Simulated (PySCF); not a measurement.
Geometry:
```
atom   x (Å)   y (Å)   z (Å)
 Mo1   0.003  -0.001  -0.460
  P2  -0.011  -0.003   2.034
  H3   1.147  -0.409   2.752
  H4  -0.946  -0.816   2.730
  H5  -0.253   1.201   2.749
  C6   0.010  -0.009  -2.464
  O7   0.013  -0.015  -3.610
  C8   2.047  -0.008  -0.454
  O9   3.191  -0.013  -0.455
 C10  -2.040   0.001  -0.463
 O11  -3.184   0.001  -0.471
 C12   0.007   2.042  -0.466
 O13   0.009   3.186  -0.470
 C14  -0.008  -2.045  -0.451
 O15  -0.019  -3.189  -0.457
```

Geometry: PBE0-D3(BJ)/def2-SVP; GIAO shifts from PySCF 2.14.0 with density-fitted response routines, gas phase, scalar relativity only through the core potential, averaged over equivalent atoms.

At wB97X-D/pcSseg-1 (def2-TZVP on Mo) (249 basis functions, 3 min wall time on 1 thread of an AMD EPYC, shared host):
| atoms | δ (ppm) |
| --- | --- |
| P2 | -175.2 |
| H3/H4/H5 | 3.57 |
| C6 | 223.6 |
| C8/C10/C12/C14 | 220.4 |
| O7 | 426.3 |
| O9/O11/O13/O15 | 423.2 |

References, each an isolated molecule treated in the same way: ³¹P (307.18 ppm) against H3PO4; ¹H (31.38 ppm), ¹³C (184.54 ppm) vs TMS; ¹⁷O (333.19 ppm) vs H2O.

Question: What do these become at PBE0/pcSseg-1 (def2-TZVP on Mo)?

Answer: 
```csv
atoms,δ at PBE0/pcSseg-1 (def2-TZVP on Mo),change
P2,-176.4,-1.2
H3/H4/H5,3.68,+0.11
C6,220.8,-2.8
C8/C10/C12/C14,218.0,-2.4
O7,424.6,-1.7
O9/O11/O13/O15,422.2,-1.0
```

References, each an isolated molecule treated in the same way: H3PO4 for ³¹P (310.13 ppm); TMS for ¹H (31.27 ppm) and ¹³C (184.41 ppm); ¹⁷O (334.56 ppm) vs H2O.

The largest change is at C6 (carbon bonded to Mo, O). Cost: 249 basis functions, 3.1 min wall time on 1 thread of an AMD EPYC, shared host.

Mo is described by an effective core potential, so it has no shielding of its own here; spin–orbit effects on the atoms bonded to it, which can be large, are absent, and the values of these neighbours are rough. Unscaled 17O shifts of doubly bonded oxygen tend to come out too high, by tens of ppm or more. Experimental scales use liquid or dissolved standards, which lie at an offset from isolated H2O (liquid H2O: subtract about 36 ppm) and H3PO4.
